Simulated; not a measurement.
Values are calculated unless marked as measured or tabulated.
Ionisation ladder of californium, from Cf XIII to Cf XXII. Each ion is in the ground configuration listed by NIST, and IE = E(next ion) - E(this ion). Code: a radial shooting solver on a logarithmic mesh with Libxc functionals. Model: non-relativistic Kohn-Sham, PBE, spin-unpolarised, spherical densities, point nucleus; relativity is left out, which matters for an element this heavy.

| species | configuration | E (hartree) | IE, Delta-SCF (eV) | -e(HOMO) (eV) | HOMO | <r> HOMO (bohr) | IE, NIST (eV) | kind | error (eV) |
|---|---|---|---|---|---|---|---|---|---|
| Cf XIII | [Hg] 5f4 6p2 | -29781.4843 | 219.99 | 187.22 | 6p | 1.38 | 225 | theory | -5.0 |
| Cf XIV | [Hg] 5f3 6p2 | -29773.4000 | 214.39 | 206.12 | 6p | 1.35 | 247 | theory | -32.6 |
| Cf XV | [Hg] 5f3 6p1 | -29765.5211 | 231.10 | 222.71 | 6p | 1.33 | 265 | theory | -33.9 |
| Cf XVI | [Hg] 5f3 | -29757.0285 | 283.86 | 262.72 | 6s | 1.26 | 286 | theory | -2.1 |
| Cf XVII | [Hg] 5f2 | -29746.5971 | 309.87 | 283.43 | 6s | 1.24 | 310 | theory | -0.1 |
| Cf XVIII | [Hg] 5f1 | -29735.2097 | 336.50 | 304.57 | 6s | 1.22 | 334 | theory | +2.5 |
| Cf XIX | [Hg] | -29722.8436 | 335.54 | 326.15 | 6s | 1.20 | 368 | theory | -32.5 |
| Cf XX | [Xe] 4f14 5d10 6s1 | -29710.5126 | 354.54 | 344.99 | 6s | 1.19 | 390 | theory | -35.5 |
| Cf XXI | [Xe] 4f14 5d10 | -29697.4835 | 545.55 | 530.06 | 5d | 0.718 | 536 | theory | +9.5 |
| Cf XXII | [Xe] 4f14 5d9 | -29677.4350 | 576.79 | 561.10 | 5d | 0.712 | 566 | theory | +10.8 |

Reference values: NIST Atomic Spectra Database (exp. = measured, semi-emp. = semi-empirical, theory = theoretical value adopted there). The ionisation energy per charge of the ion left behind rises most, in proportion, at Cf XXI ([Xe] 4f14 5d10), from 17.727 to 25.978 eV. Relativity is left out here, which matters for elements this heavy. Spin polarisation and multiplet splitting are left out, so open shells lie too high by an amount that depends on their filling. Where the value falls from one ion to the next, the NIST configurations are not the lowest of this model.

Beside tabulated values, note that spin-unpolarised runs miss the spin-polarisation part of the exchange energy of open shells.

Timing: 11 timed runs behind this took 0.11 to 3.3 s of wall time each (median 0.14 s), on one thread (processor not recorded).
